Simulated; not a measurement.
Values are calculated unless marked as measured or tabulated.
All-electron atom: Sn XXXIX in [Ne] 3s2. Code: a radial shooting solver on a logarithmic mesh with Libxc functionals. Model: scalar-relativistic Kohn-Sham, r2SCAN, spin-polarised, spherical densities, finite nucleus; meta-GGA in the generalised Kohn-Sham scheme; Fermi nuclear charge, rms radius 4.6519 fm.

Normalised radial functions P(r) = r R(r), r in bohr:

r	2p
0.001124	0.0063
0.001547	0.0110
0.002148	0.0196
0.002982	0.0351
0.00414	0.0625
0.005747	0.1109
0.007914	0.1923
0.01099	0.3326
0.01525	0.5610
0.02117	0.9122
0.02939	1.4077
0.0408	2.0206
0.05618	2.6112
0.07799	2.9674
0.1083	2.7972
0.1503	2.0415
0.2086	1.0486
0.2873	0.3450
0.3989	0.0580
0.5537	0.0039
0.7686	0.0001

2p: eigenvalue -6197.3 eV, 0 radial nodes, <r> = 0.107 bohr, 90 % of the charge inside 0.174 bohr.

Cost: the run behind this took 0.08 s on one thread (processor not recorded).
